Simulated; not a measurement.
Consider the substitution at a C–C bond: `CBCC#CC` + H–F → `CBCF` + `C#CC`.

Gas-phase electronic energies from the program, PBE0-D4/def2-TZVP geometries. CCSD(T)/CBS adds triple-zeta CCSD(T) − MP2 to the extrapolated MP2 energy (def2 sets, frozen cores). This one scheme is used for every species. Functionals use def2-TZVPP. B3LYP here is the variant with VWN-RPA as its local correlation; programs differ in this. Each species was taken in one conformer, which may not be the lowest.

| level | ΔE (kJ/mol) | difference from CCSD(T)/CBS |
| --- | --- | --- |
| PBE-D4 | 78.9 | 0.5 |
| r2SCAN-D4 | 74.3 | -4.1 |
| PBE0-D4 | 80.2 | 1.8 |
| B3LYP-D4 | 65.2 | -13.2 |
| ωB97X-V | 62.6 | -15.8 |
| ωB97M-V | 66.4 | -12.0 |
| B2PLYP | 66.0 | -12.4 |
| PBE | 71.9 | -6.5 |
| r2SCAN | 72.0 | -6.4 |
| PBE0 | 73.9 | -4.5 |
| B3LYP | 54.4 | -24.0 |
| HF/def2-TZVPP | 38.7 | -39.7 |
| MP2/def2-TZVPP | 94.0 | 15.6 |
| SCS-MP2/def2-TZVPP | 78.3 | -0.1 |
| CCSD/def2-TZVPP | 70.0 | -8.4 |
| CCSD(T)/def2-TZVPP | 76.0 | -2.4 |
| HF/def2-QZVPP | 39.0 | -39.4 |
| MP2/def2-QZVPP | 95.5 | 17.1 |
| SCS-MP2/def2-QZVPP | 79.8 | 1.4 |
| HF/CBS(def2) | 39.1 | -39.3 |
| MP2/CBS(def2) | 96.4 | 18.0 |
| CCSD/CBS(def2) | 72.4 | -6.0 |
| CCSD(T)/CBS | 78.4 | 0 |

Largest T1 diagnostic among the species: 0.011.

The D4 term adds +10.8 kJ/mol with B3LYP and +6.3 kJ/mol with PBE0; it sums over pairs of atoms, weighted by their polarisabilities, and B3LYP, whose exchange is more repulsive, gets the larger term. In def2-TZVPP, CCSD(T) changes the Hartree–Fock value by +37.3 kJ/mol (the triples alone add +6.0 kJ/mol) and MP2 changes it by +55.3 kJ/mol.

CCSD(T)/CBS has its own doubt, a few kJ/mol and more with outer-core shells, so smaller differences from it don't rank the levels.

Wall times of runs on species here (2 to 15 atoms): CCSD(T)/def2-QZVPP single point, 0.75 s on 2 threads; B97M-V/def2-TZVPP single point (3 runs), 0.45 to 6 s each on 2 to 4 threads; wB97M-V/def2-TZVPP single point (4 runs), 0.55 to 9 s each on 2 to 4 threads; CCSD(T)/def2-TZVPP single point (4 runs), 0.25 s to 9.3 min each on 2 to 4 threads. They ran on various Arm Neoverse and Intel Xeon processors (where recorded). Some hosts were shared, and the program was a development build.
